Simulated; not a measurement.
Results of a calculation; reference values are marked as such.
Rg I, configuration [Rn] 5f14 6d9 7s2 (a chosen configuration; the ground configuration is not known). Level of theory: Dirac Kohn-Sham, PBEsol, spin-unpolarised, spherical densities, finite nucleus; open shells are shared between the two j in proportion to 2j + 1; Fermi nuclear charge, rms radius 6.05 fm (estimated from 0.836 A^(1/3) + 0.57 fm) (a radial shooting solver on a logarithmic mesh with Libxc functionals).

Normalised radial functions P(r) = r R(r) (large component), r in bohr:

```
   r/bohr * 7s1/2 (the largest magnitude, 0.72, reaches the edge; | marks zero)
 0.001635                             | *
 0.001918                             | *
 0.002269                             | *
 0.002663                             | *
 0.003125                             | *
 0.003668                             | *
 0.004304                             | *
 0.005051                             | *
 0.005975                             | *
 0.007011                             |*
 0.008228                             |*
 0.009656                             *
  0.01133                             *
   0.0133                            *|
   0.0156                           * |
  0.01846                          *  |
  0.02166                          *  |
  0.02542                          *  |
  0.02983                          *  |
  0.03501                           * |
  0.04108                            *|
   0.0486                             |*
  0.05703                             |  *
  0.06692                             |   *
  0.07853                             |    *
  0.09216                             |   *
   0.1082                             | *
   0.1279                           * |
   0.1501                        *    |
   0.1762                      *      |
   0.2068                       *     |
   0.2426                           * |
   0.2847                             |   *
   0.3368                             |       *
   0.3953                             |        *
   0.4638                             |    *
   0.5443                           * |
   0.6388                    *        |
   0.7496                *            |
   0.8797                 *           |
    1.041                        *    |
    1.221                             |    *
    1.433                             |              *
    1.682                             |                      *
    1.973                             |                          *
    2.316                             |                          *
     2.74                             |                       *
    3.215                             |                  *
    3.773                             |            *
    4.427                             |        *
    5.195                             |    *
    6.097                             |  *
    7.212                             |*
    8.464                             *
    9.932                             *
    11.66                             *
```

7s1/2: eigenvalue -8.968 eV, 6 radial nodes at r = 0.0104, 0.0456, 0.119, 0.256, 0.521, 1.13 bohr, <r> = 2.53 bohr, 90 % of the charge inside 3.72 bohr.

Run time: the run behind this took 0.3 s of wall time on one thread (processor not recorded).
